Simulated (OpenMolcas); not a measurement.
## Rn2+: effect of the IPEA shift

| Property | Result |
| --- | --- |
| Program | OpenMolcas |
| Basis | ANO-RCC-VTZP [8s7p5d3f2g] |
| Scalar Hamiltonian | DKH2, point nucleus |
| Active space | 4 electrons in 3 orbitals (6p) |
| State averaging | 2S+1 = 3 even, 3 roots; 2S+1 = 1 even, 6 roots |
| Spin-orbit coupling | state interaction with AMFI integrals over the reference wave functions, term energies averaged over their components |

Methods on the same reference wave functions:
A. CASSCF
B. SS-CASPT2, IPEA 0 Eh, imaginary shift 0.1 Eh (closed shells correlated: 5d 6s)
C. SS-CASPT2, IPEA 0.25 Eh, imaginary shift 0.1 Eh (closed shells correlated: 5d 6s)

Energies in cm⁻¹ above 6s² 6p⁴ ³P₂.

| Level | A | B | C |
| --- | --- | --- | --- |
| 6s² 6p⁴ ³P₂ | 0.0 | 0.0 | 0.0 |
| 6s² 6p⁴ ³P₀ [54 %] | 12677 | 11160 | 11240 |
| 6s² 6p⁴ ³P₁ | 26724 | 27180 | 27240 |
| 6s² 6p⁴ ¹D₂ | 35300 | 34000 | 33850 |
| 6s² 6p⁴ ¹S₀ [54 %] | 69506 | 67460 | 67540 |

Between B and C the level of the table that moves most is 6s² 6p⁴ ¹D₂, by 150 cm-1 (lowest in C, highest in B). Moves below CASPT2's spread within the term are not significant.

From A to B the spin-free energies of the other terms of 6s² 6p⁴ shown, above ³P, scale by factors of 0.81 to 0.84.

The lowest spin-free term lies below A's lowest term by 0.566 hartree in B, 0.557 hartree in C.

Term energies are means over components that CASPT2 splits; among the terms shown or strongly mixed into the levels shown the widest spread is 190 cm-1 (6s² 6p⁴ ¹D, C). Spin-orbit splittings of 6p shells tend to come out small when the coupling is added on scalar orbitals. With the s shell closed, the reference lacks s² → p² mixing. Only configurations of the active space appear.

A share in square brackets marks a mixed level and gives the weight of the term that names it, the lowest over the columns.

Run times: 3 timed runs behind this took 3.1 to 6.3 s of wall time each, on one thread (processor not recorded).
